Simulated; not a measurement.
Species: H₃BPO, charge 0, doublet. H3BPO (SMILES [O]BP, doublet).
B3LYP-D3(BJ)/def2-TZVP minimum from the program:
```
B
O 1 1.2569
H 1 1.1935 2 136.39
P 1 2.0584 3 115.11 2 -178.35
H 4 1.4146 1 99.19 3 171.96
H 4 1.4196 5 94.77 1 96.57
```
Charge 0, spin multiplicity 2.

Wanted: atomisation energy (electronic, to ground-state atoms), in kJ/mol. UHF or UKS for unpaired electrons; spin-orbit terms are left out. CBS(X,Y): correlation extrapolated as X^-3, Hartree-Fock from the larger set. A bracket is a step between two methods taken in the basis named. Functionals run without relativity, which enters their misses. Double hybrids freeze cores in their MP2 part. '+ core + X2C': CCSD(T) terms for core correlation (cc-pwCVTZ, 1s frozen past Ne) and scalar relativity (cc-pVTZ-DK). Where a partner has so few electrons that a lower coupled-cluster level is exact, that level stands in. The UHF reference of H3BOP ([O]BP, doublet) is spin-contaminated (<S^2> up to 0.05 over the pure value in the sets run).

CCSD(T)/CBS(cc-pV(T+d)Z,cc-pV(Q+d)Z) + [CCSDT(Q) - CCSD(T)]/cc-pV(D+d)Z + core + X2C gives 1944.9 kJ/mol.

**Question.** What does PBE/def2-TZVPD give here, and how do the other levels compare?

**Answer.** PBE gives 2015.6 kJ/mol, 70.7 kJ/mol above it. Differences of the others: wB97M-V/def2-TZVPD 19.5; B2PLYP/def2-TZVPD -13.5; CCSD(T)/CBS(cc-pV(T+d)Z,cc-pV(Q+d)Z) + core + X2C -7.1 kJ/mol.
